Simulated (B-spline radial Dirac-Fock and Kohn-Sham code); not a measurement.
Level of theory: Dirac-Fock (average of configuration) total-energy differences with a finite nucleus, the Breit interaction including its frequency dependence, and self-energy and vacuum-polarisation corrections; an atomic code on a B-spline grid. No correlation.

Question: Identify the element and charge state from the binding energies below (tabulated ground configuration; the least bound level is included).

```
level  binding energy (eV)
   1s              38327.6
2p1/2               6492.5
   3s               2104.2
3p1/2               1949.9
3d3/2               1612.1
3d5/2               1595.9
   4s                934.6
```

Answer: Ba²⁶⁺: Z = 56 with 30 electrons, [Ar] 3d10 4s2. The hydrogen-like estimate √(E/Ry) = 53.1 for the K level lies 2.9 below Z (screening lowers it, relativity raises it); the outermost level, at 934.6 eV, fixes the charge.

Question: Identify the element and charge state from the binding energies below (tabulated ground configuration; the least bound level is included).

| level | binding energy (eV) |
| --- | --- |
| K | 180322.9 |
| L1 | 46068.0 |
| L2,3 | 40053.0 |

Answer: Sg¹⁰¹⁺: Z = 106 with 5 electrons, [He] 2s2 2p1. The hydrogen-like estimate √(E/Ry) = 115.1 for the K level lies 9.1 above Z (screening lowers it, relativity raises it); the outermost level, at 40053.0 eV, fixes the charge.

Question: Identify the element and charge state from the binding energies below (tabulated ground configuration; the least bound level is included).

| level | binding energy (eV) |
| --- | --- |
| L1 | 10965.6 |
| M1 | 2589.0 |
| M2 | 2357.5 |
| M5 | 1679.7 |
| N4 | 294.1 |
| O1 | 137.1 |
| N6,7 | 90.43 |

Answer: Lu⁵⁺: Z = 71 with 66 electrons, [Xe] 4f12.

Question: Identify the element and charge state from the binding energies below (tabulated ground configuration; the least bound level is included).

```
level  binding energy (eV)
    K              16468.3
   L1               2580.1
   L2               2367.4
   L3               2299.9
   M2                599.6
   M3                587.9
 M4,5                458.0
```

Answer: Sr¹³⁺: Z = 38 with 25 electrons, [Ar] 3d7. The hydrogen-like estimate √(E/Ry) = 34.8 for the K level lies 3.2 below Z; the outermost level, at 458.0 eV, fixes the charge.

Values without a named source are computed, but for edge energies of neutral atoms, which are taken from tables.
